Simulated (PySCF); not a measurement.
Isomers of C5H5NO, one GFN2-xTB conformer each. Single-point energies are computed at PBE0/pcSseg-1 (PySCF, gas phase, no added dispersion term), electronic only.

| SMILES | GFN2-xTB relative energy (kJ/mol) |
| --- | --- |
| CO[C@H]1C=C1C#N | 339.7 |
| C=CO/C=C\C#N | 224.0 |
| O=Cn1cccc1 | 0.0 |
| N#C[C@H]1C=CCO1 | 168.0 |
| C=CO/C=C/C#N | 219.7 |
| [H]/N=C\C1=CCC1=O | 234.0 |
| C#C/C=C\NC=O | 207.8 |

Conformers: `[CH3:1][O:2][C@H:3]1[CH:4]=[C:5]1[C:6]#[N:7]` with C1–O2–C3–C4 -145°; `[CH2:1]=[CH:2][O:3]/[CH:4]=[CH:5]\[C:6]#[N:7]` with C1–C2–O3–C4 -179°, C2–O3–C4–C5 0°; `[O:1]=[CH:2][n:3]1[cH:4][cH:5][cH:6][cH:7]1` with O1–C2–N3–C4 180°; `[CH2:1]=[CH:2][O:3]/[CH:4]=[CH:5]/[C:6]#[N:7]` with C1–C2–O3–C4 180°, C2–O3–C4–C5 180°; `[H]/[N:1]=[CH:2]\[C:3]1=[CH:4][CH2:5][C:6]1=[O:7]` with N1–C2–C3–C4 180°; `[CH:1]#[C:2]/[CH:3]=[CH:4]\[NH:5][CH:6]=[O:7]` with C3–C4–N5–C6 180°, C4–N5–C6–O7 0°.

Question: What does PBE0/pcSseg-1 give for the same structures?

Answer: 
```tsv
SMILES	PBE0/pcSseg-1 E (Eh)	PBE0/pcSseg-1 (kJ/mol)	GFN2-xTB (kJ/mol)	point group
O=Cn1cccc1	-323.09864	0.0	0.0	Cs
N#C[C@H]1C=CCO1	-323.04240	147.7	168.0	C1
C#C/C=C\NC=O	-323.03167	175.8	207.8	Cs
[H]/N=C\C1=CCC1=O	-323.03151	176.2	234.0	Cs
C=CO/C=C/C#N	-323.02799	185.5	219.7	Cs
C=CO/C=C\C#N	-323.02482	193.8	224.0	Cs
CO[C@H]1C=C1C#N	-322.97608	321.8	339.7	C1
```

Both levels put the same isomer lowest; measured from each level's own lowest isomer, the values differ by up to 57.8 kJ/mol ([H]/N=C\C1=CCC1=O: 234.0 against 176.2). As drawn, the lowest has an aromatic ring, a C=O bond and a C(=O)–N unit, which the highest lacks; the highest has a three-membered ring, a C≡N group and a C=C bond outside aromatic rings, which the lowest lacks. Neighbours about 10 kJ/mol apart or less (C#C/C=C\NC=O and [H]/N=C\C1=CCC1=O; [H]/N=C\C1=CCC1=O and C=CO/C=C/C#N; C=CO/C=C/C#N and C=CO/C=C\C#N) can change places with a better method, another conformer or zero-point energy. C=CO/C=C/C#N and C=CO/C=C\C#N are stereoisomers, 8.3 kJ/mol apart in the conformers taken.

Question: Which frontier levels, dipoles and rotational constants go with these structures?

Answer: 
| SMILES | HOMO (eV, PBE0/pcSseg-1) | LUMO (eV) | dipole (D) | A, B, C (MHz) |
| --- | --- | --- | --- | --- |
| O=Cn1cccc1 | -6.89 | -1.18 | 2.51 | 8185, 2164, 1712 |
| N#C[C@H]1C=CCO1 | -7.83 | -0.53 | 4.45 | 5981, 2214, 1911 |
| C#C/C=C\NC=O | -6.74 | -1.23 | 2.84 | 9448, 1309, 1150 |
| [H]/N=C\C1=CCC1=O | -7.42 | -2.20 | 4.27 | 4810, 2424, 1628 |
| C=CO/C=C/C#N | -7.14 | -1.29 | 4.85 | 25390, 961.8, 926.7 |
| C=CO/C=C\C#N | -7.17 | -1.43 | 3.38 | 4583, 1953, 1370 |
| CO[C@H]1C=C1C#N | -7.83 | -2.01 | 3.04 | 4801, 1901, 1429 |

Run times: 7 timed runs behind this (PBE0/pcSseg-1 NMR shielding; inputs of 12 atoms) took 10 to 48 s of wall time each (median 13 s), on one thread of various AMD EPYC, Arm Neoverse and Intel Xeon processors (where recorded). Some hosts were shared with other jobs, which can slow a run.
